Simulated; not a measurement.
C₃H₆O₂Si (`C=C(O)[SiH2]C=O`). The species carries charge 0 and has multiplicity 1.

Z-matrix (Å, degrees):
```
Si
C 1 1.928
C 1 1.875 2 108.8
H 1 1.487 2 107.1 3 118.6
H 1 1.480 2 109.6 3 -120.2
O 2 1.205 1 122.5 3 137.6
H 2 1.117 1 118.0 3 -42.7
O 3 1.362 1 112.6 2 61.3
C 3 1.332 1 122.9 2 -117.3
H 8 0.965 3 109.7 1 -178.4
H 9 1.081 3 120.4 1 -1.1
H 9 1.088 3 122.2 1 179.0
```

Q: List the harmonic frequencies (cm⁻¹, unscaled) at PBE0-D4/def2-TZVP. (Best estimate.)

A: Computed: 31, 53, 111, 238, 287, 375, 406, 471, 498, 645, 677, 729, 743, 796, 862, 909, 924, 986, 1159, 1354, 1389, 1431, 1679, 1778, 2220, 2263, 2833, 3140, 3254, 3797.

Q: Is this a minimum?

A: Yes, all 30 modes are real.

Q: Give the ideal-gas thermochemistry at 298.15 K and 1 bar (rigid rotor, harmonic oscillator; point group C1, symmetry number 1).

A: Zero-point energy 215.6 kJ/mol; H(298) − E = 239.3 kJ/mol; entropy 376.5 J/(mol·K), of which translation 166.6, rotation 115.8, vibration 94.2; G(298) − E = 127.0 kJ/mol. Modes under 100 cm⁻¹ are hindered rotations or soft bends, so the harmonic entropy is rough.

Wall times of runs on this molecule (12 atoms): PBE0-D4/def2-TZVP relaxation, 1.8 min; PBE0-D4/def2-TZVP vibrational analysis, 2.1 min. They ran on 4 threads of Arm Neoverse V1 (where recorded). Some hosts were shared, so the times are rough. The program was a development build.
